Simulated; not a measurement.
The gradient vanishes at this geometry of SbCl4.

```xyz
5

Sb    -0.2824     0.0118    -0.1421
Cl     1.7955    -1.3600     0.6413
Cl     1.6698     1.2161     1.1030
Cl    -1.6807     1.8932    -0.4733
Cl    -1.5022    -1.7611    -1.1288
```
Charge 0, spin multiplicity 4.

Q: Minimum or saddle, according to PBE0/def2-TZVP with def2 ECPs, unrestricted?

A: Minimum. Harmonic wavenumbers (cm⁻¹): 44, 69, 98, 119, 136, 193 (the lowest ones). At this level the state lies 69.6 kcal/mol above the end found at multiplicity 2. At this point <S²> = 3.76.  Spin–orbit coupling is left out, which matters for heavy atoms.
